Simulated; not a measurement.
A set of 12 reactions (substitution), with CCSD(T)/CBS values in kJ/mol:

```json
{"reaction": "`C=C=C[SiH2]C` + `F[Si](F)(F)S` → `CS[Si](F)(F)F` + `C=C=C[SiH3]`", "ΔE": "56.4"}
{"reaction": "`CCC#N` + CH₃SH → `CCSC` + `C#N`", "ΔE": "33.0"}
{"reaction": "`CC(N)O` + `N[SiH3]` → `CC(N)N[SiH3]` + H₂O", "ΔE": "-3.6"}
{"reaction": "`CBC(O)(F)F` + H–F → `OC(F)(F)F` + `BC`", "ΔE": "24.6"}
{"reaction": "`[AlH2][CH2][SiH3]` + `BN[SiH3]` → `BN([SiH3])[CH2][AlH2]` + SiH₄", "ΔE": "72.1"}
{"reaction": "`C=C[SiH2]Br` + `[OH][SnH3]` → `C=C[O][SnH3]` + `[SiH3]Br`", "ΔE": "56.6"}
{"reaction": "`CCCC(C(C)=O)C(C)=O` + `CCO` → `CCCOCC` + `CC(=O)CC(C)=O`", "ΔE": "36.0"}
{"reaction": "`BC(O)OC` + `N[SiH]([SiH3])Cl` → `CN[SiH]([SiH3])Cl` + `BC(O)O`", "ΔE": "-1.0"}
{"reaction": "`CO[Si](C)(N)Br` + `[OH][Al]([F])[Br]` → `C[O][Al]([F])[Br]` + `CO[SiH](N)Br`", "ΔE": "117.3"}
{"reaction": "`CCCCSC` + HBr → `CCCBr` + `CSC`", "ΔE": "9.8"}
{"reaction": "`CC(C)N[Si](Cl)(Cl)Cl` + `[NH2][Zr]([Cl])([Cl])[Cl]` → `CC(C)[NH][Zr]([Cl])([Cl])[Cl]` + `N[Si](Cl)(Cl)Cl`", "ΔE": "-8.6"}
{"reaction": "`C#C[SiH2]CO` + `BS` → `BSCO` + `C#C[SiH3]`", "ΔE": "19.9"}
```

Calculated with an electronic-structure code (gas phase, PBE0-D4/def2-TZVP geometries, no zero-point term in ΔE). CCSD(T)/CBS is the MP2 limit (def2-TZVPP, def2-QZVPP) plus CCSD(T) − MP2 in def2-TZVPP, frozen cores. This one scheme is used for every species. Functionals use def2-TZVPP. B3LYP here is the variant with VWN-RPA as its local correlation; programs differ in this. Elements past krypton have def2 core potentials. For Br, Sn, Zr outer-core shells are correlated without core-valence functions, which leaves a few kJ/mol of doubt a bond. Scalar relativity is left out up to krypton. One conformer a species, not always the lowest. Close contacts that the SMILES don't draw, and that count in the energies: H···Al 1.95 Å in `BN([SiH3])[CH2][AlH2]`; O···B 1.65 Å in `BC(O)OC`; O···B 1.66 Å in `BC(O)O`.

Question: Give the mean, mean absolute and largest difference (level minus CCSD(T)/CBS, kJ/mol) for: PBE-D4, r2SCAN-D4, PBE0-D4, B3LYP-D4, ωB97X-V, ωB97M-V, B2PLYP, PBE, r2SCAN, B3LYP, MP2/def2-TZVPP, SCS-MP2/def2-QZVPP, HF/CBS(def2), CCSD/CBS(def2). (An estimate is asked.)

Answer: Computed: 
```
             level  mean  mean absolute  largest
            PBE-D4  -2.5            4.6    -11.9
         r2SCAN-D4  -1.3            5.0    -13.8
           PBE0-D4  -1.4            3.9     -9.8
          B3LYP-D4  -2.3            5.2    -10.1
           ωB97X-V  -1.9            5.4    -15.5
           ωB97M-V  -0.2            3.6    -12.8
            B2PLYP  -1.6            6.2    -12.7
               PBE  -2.8            7.1    -15.9
            r2SCAN  -1.5            6.1    -15.3
             B3LYP  -2.5           10.1    -22.5
    MP2/def2-TZVPP   0.5            2.5      5.9
SCS-MP2/def2-QZVPP  -0.8            1.9     -4.9
      HF/CBS(def2)  -3.5           15.7    -42.7
    CCSD/CBS(def2)   0.5            2.0      4.0
```

The largest T1 diagnostic in the set is 0.015, for `[NH2][Zr]([Cl])([Cl])[Cl]` (customary mark 0.02).

CCSD(T)/CBS is a level of theory with its own doubt, and the functionals carry their triple-zeta basis error, so these figures describe this set and don't rank the functionals.

Wall-clock times of runs on species here (2 to 24 atoms): PBE-D4/def2-TZVPP single point (48 runs), 0.2 to 13 s each on 2 to 8 threads, plus one NVIDIA H100 GPU for 6 of the runs; r2SCAN-D4/def2-TZVPP single point (48 runs), 0.45 to 17 s each on 2 to 8 threads, plus one NVIDIA H100 GPU for 6 of the runs; B97M-V/def2-TZVPP single point (39 runs), 0.45 to 27 s each on 2 to 8 threads, plus one NVIDIA H100 GPU for 4 of the runs; CCSD(T)/def2-QZVPP single point (12 runs), 0.75 s to 1.9 min each on 2 to 4 threads, plus one NVIDIA H100 GPU for 2 of the runs; PBE0-D4/def2-TZVP relaxation (48 runs), 0.76 s to 2.3 min each on 2 to 8 threads, plus one NVIDIA H100 GPU for 7 of the runs; PBE0-D4/def2-TZVP vibrational analysis (37 runs), 0.8 s to 6.6 min each on 2 to 8 threads, plus one NVIDIA H100 GPU for 2 of the runs. They ran on various AMD EPYC, Arm Neoverse and Intel Xeon processors (where recorded). Some hosts and some GPUs were shared, so the times are rough. The program was a development build.
